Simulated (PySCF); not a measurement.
Al(H)3(NH3) (AlH₆N), SMILES N.[AlH3] (of its parts, which are bonded in the computed structure), neutral, multiplicity 1. Coordinates come from a PBE0-D3(BJ)/def2-TZVP optimisation.

TDDFT-M06-2X/def2-SVPD in PySCF 2.14.0 puts the lowest singlet excitations at 6.11, 6.11, 7.32, 7.32, 7.47, 8.01 eV.

Question: What are the lowest excitation roots from ADC(2)/aug-cc-pVDZ (PySCF)? (An estimate is asked for; the answer gives what the named calculation found.)

Answer: 6.56, 6.56, 7.71, 7.79, 7.79, 8.01 eV. S1 differs by 0.46 eV (second minus first; roots are paired by order, and the bases may differ).
